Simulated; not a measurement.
Ag2+, configuration [Kr] 4d9 (the NIST ground configuration). All-electron calculation, Dirac Kohn-Sham, OLYP, spin-unpolarised, spherical densities, finite nucleus; open shells are shared between the two j in proportion to 2j + 1; Fermi nuclear charge, rms radius 4.5454 fm. Program: a radial shooting solver on a logarithmic mesh with Libxc functionals.

Spin-orbit splittings of the eigenvalues, e(l+1/2) - e(l-1/2), with zeta = 2 splitting/(2l+1) and mean radii in bohr:

[
 {"shell": "2p", "occ.": "6", "splitting (eV)": "175.3", "zeta (eV)": "116.9", "<r> j=l-1/2": "0.1141", "<r> j=l+1/2": "0.1192"},
 {"shell": "3p", "occ.": "6", "splitting (eV)": "30.99", "zeta (eV)": "20.66", "<r> j=l-1/2": "0.3597", "<r> j=l+1/2": "0.3706"},
 {"shell": "3d", "occ.": "10", "splitting (eV)": "6.257", "zeta (eV)": "2.503", "<r> j=l-1/2": "0.3432", "<r> j=l+1/2": "0.3467"},
 {"shell": "4p", "occ.": "6", "splitting (eV)": "5.133", "zeta (eV)": "3.422", "<r> j=l-1/2": "0.9737", "<r> j=l+1/2": "1.004"},
 {"shell": "4d", "occ.": "9", "splitting (eV)": "0.6233", "zeta (eV)": "0.2493", "<r> j=l-1/2": "1.293", "<r> j=l+1/2": "1.309"}
]

Timing: the run behind this took 0.12 s on one thread (processor not recorded).
